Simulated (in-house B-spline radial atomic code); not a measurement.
# RPA and G0W0 on r2SCAN: Rn7+

Configuration [Xe] 4f14 5d10 6s1, highest spin, mean-field start r2SCAN. Computed with a B-spline radial code for spherical atoms: all electrons, scalar-relativistic (spin-free one-electron X2C), finite nucleus, each spin shell either full or empty, empty states to l = 9 with an (l + 1/2)⁻⁴ tail; G0W0 by contour deformation at full frequency.

Without the two-electron picture change, the correlation of inner shells comes somewhat too large for so heavy an element.

Command:
```bash
python run_gw.py task.json out
```
Settings (radii: box in bohr, nucleus in fm):
```
Z                        86
electrons                79
configuration            [Xe] 4f14 5d10 6s1
hamiltonian              x2c
method                   r2scan
lmax                     9
rms_radius               5.6915
spin_polarised           True
box_radius               8.41
intervals                65
ion_configuration        [Xe] 4f14 5d10
```

Time taken, with all properties: 17 s on 1 thread of Arm Neoverse N1, on a shared host.

Energies (hartree):

```json
{"term": "mean-field total", "value": "-23551.51921"}
{"term": "Hartree-Fock functional on these orbitals", "value": "-23545.24022"}
{"term": "direct second order", "value": "-8.0543"}
{"term": "second-order exchange", "value": "1.9951"}
{"term": "SOSEX correction", "value": "1.8957"}
```

(1) What is the RPA correlation energy, and what remains with SOSEX?

Quasi-particle levels (eV):

| level | occupied | mean field | Σx - vxc | Σc | QP weight | G0W0 |
| --- | --- | --- | --- | --- | --- | --- |
| 6s up | yes | -98.82 | -3.85 | ? | ? | ? |
| 5d down | yes | -131.26 | -9.67 | -0.26 | 0.965 | -141.19 |
| 5d up | yes | -131.82 | -9.66 | -0.18 | 0.943 | -141.66 |
| 6s down | no | -96.24 | 8.56 | -3.27 | 0.971 | -90.95 |

G0W0 = mean field + (Σx - vxc) + Σc, with Σc (partial-wave tail included) taken at the quasi-particle energy. Only the outer levels were computed. Levels of low weight are left out.

(2) Where does G0W0 put 6s up?

(3) What does it cost to remove one electron (to [Xe] 4f14 5d10) by differences of total energies, each species on its own start (correlation terms add to the Hartree-Fock functional)?

## Answers

(1) RPA gives -7.1899 hartree (-2.48 eV per electron); RPA + SOSEX gives -5.2942, and the second-order doubles -6.0592 hartree (no singles). SOSEX takes back 26 % of the RPA value.

(2) At -105.16 eV, with Σc = -2.49 eV and a quasi-particle weight of 0.976. The tabulated removal energy is 102 ± 2.1 eV (NIST, tabulated theory); the calculation leaves out spin-orbit coupling, Breit and QED terms, and what these don't explain is the method's own error.

(3) r2SCAN 104.62 eV, Hartree-Fock functional 102.27 eV, + RPA 104.90 eV, + RPA + SOSEX 104.19 eV, + second order 105.42 eV. Tabulated: 102 ± 2.1 eV (NIST, tabulated theory); the calculation leaves out spin-orbit coupling, Breit and QED terms, and what these don't explain is the method's own error.
